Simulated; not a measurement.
`F[SiH2]CC[SiH3]` + H₂ → `CC[SiH2]F` + SiH₄ at 500 K and 1 bar (hydrogenolysis of a C–Si bond).

Isolated molecules relaxed with PBE0-D4/def2-TZVP; ΔE leaves out vibrations. CCSD(T)/CBS adds triple-zeta CCSD(T) − MP2 to the extrapolated MP2 energy (def2 sets, frozen cores). This one scheme is used for every species. One conformer a species, not always the lowest.

```
          species  CCSD(T)/CBS energy (Eh)  H − E (kJ/mol)  S (J/(mol·K))
`F[SiH2]CC[SiH3]`               -759.53495           319.0          456.4
               H₂                 -1.17544            41.0          145.5
      `CC[SiH2]F`               -469.26003           265.2          377.6
             SiH₄               -291.46306           102.4          230.9
```

H − E and S are ideal-gas, rigid-rotor, harmonic terms from PBE0-D4/def2-TZVP, for one conformer and one mirror image of each species. For small species the MP2-based limit differs from directly extrapolated CCSD(T) by up to some mEh (0.8 for H₂); such offsets cancel only in part. 1 Eh = 2625.50 kJ/mol, R = 8.31446 J/(mol·K).

By hand: ΔE, ΔH, ΔS and ΔG.

ΔE = (-469.26003) + (-291.46306) − (-759.53495) − (-1.17544) = -0.01270 Eh = -33.3 kJ/mol. Δ(H − E) = 265.2 + 102.4 − 319.0 − 41.0 = 7.6, so ΔH = -25.7 kJ/mol. ΔS = 377.6 + 230.9 − 456.4 − 145.5 = 6.6 J/(mol·K). ΔG = -25.7 − 500 × (6.6)/1000 = -29.0 kJ/mol.

By hand: the equilibrium constant, and the temperature at which ΔG would vanish if ΔH and ΔS stayed fixed.

log₁₀ K = −ΔG/(RT ln 10) = 3.0. ΔH and −TΔS have one sign here, so there is no such temperature.

The number of gas molecules stays the same, so ΔS is small and ΔH decides. A doubt of 5 kJ/mol in ΔE shifts log₁₀ K by 0.5 here. Other conformers and mirror images would add mixing entropy, several J/(mol·K) or more a flexible species. Modes under 60 cm⁻¹, often nearly free rotors, make the harmonic entropy too high. These are equilibria of isolated gas molecules and say nothing of rates. Largest T1 diagnostic: 0.011 (customary marks: 0.02 for closed shells, 0.045 for open ones).

ΔS is within the doubt of such terms, so its sign, and with it that verdict, could turn.

Wall times of runs on species here (2 to 14 atoms): PBE0-D4/def2-TZVP relaxation (4 runs), 0.15 to 22 s each on 2 to 4 threads, plus one NVIDIA H100 GPU for one of the runs; PBE0-D4/def2-TZVP vibrational analysis (4 runs), 0.15 s to 1.7 min each on 2 to 4 threads, plus one NVIDIA H100 GPU for one of the runs. They ran on AMD EPYC 7R13 or AMD EPYC 9R45 (where recorded). Some hosts and some GPUs were shared, so the times are rough. The program was a development build.
